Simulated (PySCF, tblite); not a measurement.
Isomers of C6H8NSi (doublet state), one GFN2-xTB conformer each. Single-point energies are computed at B3LYP/pcH-1 (PySCF, gas phase, no added dispersion term), electronic only. GFN2-xTB treats the open shell by occupation alone, and not every SCF solution was tested for stability.

```csv
SMILES,GFN2-xTB relative energy (kcal/mol)
C#CC[C@@H]([CH2])[SiH2]C#N,83.1
Nc1ccc([SiH2])cc1,0.0
C=CC1=NCC([SiH2])=C1,21.5
C#CC[C@@H](C)[SiH]C#N,67.3
```

Conformers: `[CH:1]#[C:2][CH2:3][C@@H:4]([CH2:5])[SiH2:6][C:7]#[N:8]` (doublet state) with C2–C3–C4–C5 -54°, C3–C4–C5–H -151° and 30°, C3–C4–Si6–C7 56°; `[NH2:1][c:2]1[cH:3][cH:4][c:5]([SiH2:6])[cH:7][cH:8]1` (doublet state) with C4–C5–Si6–H -18° and -165°; `[CH2:1]=[CH:2][C:3]1=[N:4][CH2:5][C:6]([SiH2:7])=[CH:8]1` (doublet state) with C1–C2–C3–N4 180°; `[CH:1]#[C:2][CH2:3][C@@H:4]([CH3:5])[SiH:6][C:7]#[N:8]` (doublet state) with C2–C3–C4–C5 177°, C3–C4–Si6–C7 -60°.

Question: What does B3LYP/pcH-1 give for the same structures?

Answer: 
```csv
SMILES,B3LYP/pcH-1 E (Eh),B3LYP/pcH-1 (kcal/mol),GFN2-xTB (kcal/mol),point group
Nc1ccc([SiH2])cc1,-577.68210,0.0,0.0,Cs
C=CC1=NCC([SiH2])=C1,-577.62708,34.5,21.5,–
C#CC[C@@H](C)[SiH]C#N,-577.61119,44.5,67.3,C1
C#CC[C@@H]([CH2])[SiH2]C#N,-577.59409,55.2,83.1,C1
```

Both levels put the same isomer lowest; measured from each level's own lowest isomer, the values differ by up to 27.9 kcal/mol (C#CC[C@@H]([CH2])[SiH2]C#N: 83.1 against 55.2). As drawn, the lowest has an N–H bond, which the highest lacks.

Question: What happens when harmonic zero-point energies from GFN2-xTB frequencies are added?

Answer: 
| SMILES | ZPE (kcal/mol) | electronic (kcal/mol) | with ZPE (kcal/mol) |
| --- | --- | --- | --- |
| Nc1ccc([SiH2])cc1 | 74.2 | 0.0 | 0.0 |
| C=CC1=NCC([SiH2])=C1 | 72.8 | 34.5 | 33.2 |
| C#CC[C@@H](C)[SiH]C#N | 73.6 | 44.5 | 44.0 |
| C#CC[C@@H]([CH2])[SiH2]C#N | 69.9 | 55.2 | 50.9 |

The zero-point energies span 4.3 kcal/mol. The order is unchanged.

Wall times with 16 atoms in the input: PySCF (4 runs), 75 s to 1.8 min each. They ran on one thread of various AMD EPYC and Arm Neoverse processors. The times give a sense of scale. The hosts were shared with other jobs.
